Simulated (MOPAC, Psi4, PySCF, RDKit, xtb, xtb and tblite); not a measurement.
Internal rotation in C6H7NOSi, SMILES N#CC[SiH2]c1ccco1. Scanned: dihedral C2–C3–Si4–C5; all other coordinates were relaxed at GFN2-xTB. Points at φ and −φ are mirror images.

Geometry of the scan point at -60° (Å):
```
16

N      2.4453     2.2378    -0.4547
C      2.3994     1.1747    -0.0326
C      2.3266    -0.1542     0.4822
Si     1.0025    -1.1982    -0.4411
C     -0.6469    -0.3529    -0.2099
C     -1.0172     0.9279     0.1127
C     -2.4278     0.9590     0.0975
C     -2.8218    -0.3023    -0.2342
O     -1.7625    -1.0975    -0.4224
H      3.3055    -0.6215     0.3726
H      2.0945    -0.1001     1.5471
H      1.3726    -1.2898    -1.8570
H      0.9906    -2.5240     0.1853
H     -0.3553     1.7429     0.3250
H     -3.0595     1.7985     0.3035
H     -3.7938    -0.7380    -0.3600
```

Levels: GFN2-xTB (xtb and tblite); MMFF94 // GFN2-xTB (RDKit); B3LYP/def2-SVP // GFN2-xTB (Psi4); B3LYP-D3(BJ)/def2-SVP // GFN2-xTB (Psi4); PBE/def2-SVP // GFN2-xTB (Psi4); PBE-D3(BJ)/def2-SVP // GFN2-xTB (Psi4); UFF // GFN2-xTB (RDKit); PM3, restricted, heats of formation // GFN2-xTB (MOPAC); PM7, restricted, heats of formation // GFN2-xTB (MOPAC); GFN1-xTB // GFN2-xTB (xtb); RKS-B3LYP/6-31G* = PySCF with restricted B3LYP/6-31G*, spherical d, density fitting // GFN2-xTB; RMP2/6-31G* = restricted MP2 (frozen core)/6-31G*, spherical d // GFN2-xTB run with PySCF.

Least-squares fit of E(φ) = a0 + Σ (a_n cos nφ + b_n sin nφ), n = 1 to 4, to the 18 scan points, in kJ/mol above the lowest point of each profile (levels whose profile four harmonics don't fit are not listed):

```tsv
method	a0	a1	b1	a2	b2	a3	b3	a4	b4	rms of fit
GFN2-xTB	3.13	0.05	0.00	0.25	0.00	2.91	0.00	0.07	0.00	0.04
MMFF94	6.67	4.00	0.00	3.82	0.00	6.34	0.00	-0.25	0.00	0.19
B3LYP/def2-SVP	4.70	-0.96	0.00	-0.05	0.00	4.00	0.00	-0.06	0.00	0.20
B3LYP-D3(BJ)/def2-SVP	6.10	-2.67	0.00	-0.15	0.00	4.47	0.00	0.05	0.00	0.21
PBE/def2-SVP	4.92	-1.55	0.00	-0.17	0.00	3.95	0.00	-0.07	0.00	0.23
PBE-D3(BJ)/def2-SVP	5.76	-2.57	0.00	-0.20	0.00	4.23	0.00	-0.01	0.00	0.23
UFF	9.87	5.39	0.00	7.11	0.00	8.23	0.00	-0.11	0.00	0.63
PM3	2.94	3.49	0.00	2.25	0.00	1.80	0.00	0.15	0.00	0.10
PM7	4.19	0.07	0.00	1.30	0.00	3.34	0.00	0.16	0.00	0.10
GFN1-xTB	3.67	-2.49	0.00	-0.74	0.00	2.66	0.00	0.16	0.00	0.08
RKS-B3LYP/6-31G*	4.51	-0.95	0.00	0.08	0.00	3.60	0.00	0.08	0.00	0.23
RMP2/6-31G*	5.91	-1.85	0.00	0.12	0.00	4.43	0.00	0.22	0.00	0.23
```

MMFF94 has few fitted parameters for silicon.
